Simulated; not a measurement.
CH6GaNOSi can be A, `C=N[SiH](O)[GaH2]`, or B, `[NH2][GaH][SiH2]C=O`.

Calculated with an electronic-structure code (gas phase, PBE0-D4/def2-TZVP geometries, no zero-point term in ΔE). CCSD(T)/CBS is the MP2 limit (def2-TZVPP, def2-QZVPP) plus CCSD(T) − MP2 in def2-TZVPP, frozen cores. Functionals use def2-TZVPP. B3LYP here is the variant with VWN-RPA as its local correlation; programs differ in this. For Ga outer-core shells are correlated without core-valence functions, which leaves a few kJ/mol of doubt a bond. Scalar relativity is left out up to krypton. Each species was taken in one conformer, which may not be the lowest.

Which is lower in electronic energy at CCSD(T)/CBS, and by how much? (An estimate is asked.)

The calculation gave: A, by 17.8 kcal/mol.

Give E(B) − E(A) in kcal/mol with B3LYP-D4, B2PLYP, PBE0-D4, MP2/def2-TZVPP, r2SCAN-D4, B3LYP, CCSD/def2-TZVPP. (Best estimate.)

The program gave: B3LYP-D4 17.7, B2PLYP 17.6, PBE0-D4 16.1, MP2/def2-TZVPP 18.6, r2SCAN-D4 15.9, B3LYP 16.9, CCSD/def2-TZVPP 18.8. None reverses the order clearly.

Largest T1 diagnostic: 0.016.

The D4 term adds +0.9 kcal/mol with B3LYP and +0.4 kcal/mol with PBE0; it sums over pairs of atoms, weighted by their polarisabilities, and B3LYP, whose exchange is more repulsive, gets the larger term. In def2-TZVPP, CCSD(T) changes the Hartree–Fock value by −5.1 kcal/mol (the triples alone add −1.0 kcal/mol) and MP2 changes it by −4.2 kcal/mol.

Wall-clock times of runs on species here (11 atoms): PBE0-D4/def2-TZVPP single point (2 runs), 3.8 to 6.5 s each on 2 to 4 threads; CCSD(T)/def2-TZVPP single point (2 runs), 12 s to 5.2 min each on 2 to 4 threads, plus one NVIDIA H100 GPU for one of the runs. They ran on AMD EPYC 7R13 or Arm Neoverse V2. The hosts and some GPUs were shared, and the program was a development build.
